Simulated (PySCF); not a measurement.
# How the electrostatic solvation energy scales with the dielectric constant

System: H₂ClGeN, singlet, geometry from GFN2-xTB. Level: PySCF with M062X/cc-pVDZ. Sums are taken with unrounded values, so a last digit can differ.

IEF-PCM at a fixed geometry gives E(solvent) - E(gas) = -4.22 kcal/mol in water (ε = 78.3553). Other solvents: chloroform (ε = 4.7113), toluene (ε = 2.3741).

Problem. Estimate the other solvents by scaling with f(ε) = (ε - 1)/(2ε + 1) (Onsager, for a dipole).

Solution. f = 0.4905 for water; each estimate is -4.22 × f(ε)/0.4905.
| solvent | f(ε) | estimate (kcal/mol) | IEF-PCM run (kcal/mol) |
|---|---|---|---|
| chloroform | 0.3561 | -3.06 | -3.00 |
| toluene | 0.2390 | -2.06 | -1.98 |
The scaling leaves out higher multipoles, the cavity's shape and the solute's polarisation. Cavity and dispersion terms are in neither column.
